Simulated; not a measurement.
The numbers below are computed, except where a source is named.
The thorium ion Th+, 89 electrons, occupied as [Hg] 6p5.75 6d1 7s2 7d0.25 (fractional occupations, a model configuration).

Code: a radial shooting solver on a logarithmic mesh with Libxc functionals. Model: scalar-relativistic Kohn-Sham, XLYP, spin-polarised, spherical densities, finite nucleus; open shells are filled with parallel spins first (spin-orbit coupling, left out, can overturn this in heavy ions); Fermi nuclear charge, rms radius 5.7848 fm.

Energy parts (eV):
total: -719346.32
kinetic: 837592.10
electron-nucleus: -1812374.24
Hartree: 267828.24
exchange-correlation: -12392.42

Orbitals (lengths in bohr, moments of r in powers of bohr; r(max) is where P^2 peaks):
| orbital | occ. | eigenvalue (eV) | r(max) |
|---|---|---|---|
| 1s up | 1 | -109935.0 | 0.008453 |
| 1s down | 1 | -109934.9 | 0.008453 |
| 2s up | 1 | -20396.16 | 0.04996 |
| 2s down | 1 | -20396.14 | 0.04996 |
| 2p up | 3 | -17082.91 | 0.04242 |
| 2p down | 3 | -17082.89 | 0.04242 |
| 3s up | 1 | -5119.053 | 0.1412 |
| 3s down | 1 | -5119.040 | 0.1412 |
| 3p up | 3 | -4193.413 | 0.1434 |
| 3p down | 3 | -4193.398 | 0.1434 |
| 3d up | 5 | -3359.977 | 0.1171 |
| 3d down | 5 | -3359.957 | 0.1171 |
| 4s up | 1 | -1293.653 | 0.3149 |
| 4s down | 1 | -1293.627 | 0.3149 |
| 4p up | 3 | -990.8316 | 0.3355 |
| 4p down | 3 | -990.8060 | 0.3355 |
| 4d up | 5 | -675.8522 | 0.3390 |
| 4d down | 5 | -675.8227 | 0.3390 |
| 4f up | 7 | -338.6099 | 0.2962 |
| 4f down | 7 | -338.5782 | 0.2962 |
| 5s up | 1 | -292.0942 | 0.6597 |
| 5s down | 1 | -292.0118 | 0.6597 |
| 5p up | 3 | -199.7238 | 0.7324 |
| 5p down | 3 | -199.6464 | 0.7324 |
| 5d up | 5 | -100.0340 | 0.8341 |
| 5d down | 5 | -99.9457 | 0.8341 |
| 6s up | 1 | -54.9172 | 1.410 |
| 6s down | 1 | -54.5373 | 1.407 |
| 6p up | 3 | -32.1589 | 1.670 |
| 6p down | 2.75 | -31.6161 | 1.665 |
| 7s up | 1 | -10.9319 | 3.280 |
| 6d up | 1 | -10.7156 | 2.322 |
| 7s down | 1 | -10.5723 | 3.306 |
| 6d down | 0 | -10.1576 | 2.328 |
| 7d up | 0.25 | -2.7820 | 7.101 |

The highest occupied level is 7d up at -2.782 eV. The configuration is held as typed, so some empty levels lie below it. Summed over all electrons, <r^2> = 104.7 bohr^2, which gives a Langevin (diamagnetic) susceptibility term of -82.9 x 10^-6 cm^3/mol. The electron density at the nucleus is 5.732e+06 e/bohr^3 (large components only). The spin density at the nucleus is -2.24 e/bohr^3 (1s -0.31, 2s -0.24, 3s 0.12, 4s 0.37, 5s 0.12, 6s -10.44, 7s 8.14). The density falls to 0.001 e/bohr^3 at r = 5.09 bohr. Spin moment in Bohr magnetons: 1.5.

Time and hardware: the calculation behind this needed 0.48 s on one thread (processor not recorded).
